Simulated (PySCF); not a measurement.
Correlation energy of Po³⁺ (polonium, charge +3)

[Xe] 4f14 5d10 6s2 6p1, 2P determinant. All numbers are calculated (PySCF 2.14, scalar relativity by spin-free X2C-1e, in x2c-TZVPPall). Frozen: [Xe] 4f14 5d10; 3 electrons correlated.

| level | correlation energy (mhartree) |
| --- | --- |
| CCSD | -36.40 |
| (T) | -0.31 |
| CCSD(T) | -36.71 |

Diagnostics: T1 = 0.0048, D1 = 0.0111, largest double amplitude 0.071.

Spin-orbit coupling, absent here, splits the open shell strongly.

Cost of the coupled-cluster step: about 2.1 core-seconds, for 3 correlated electrons.
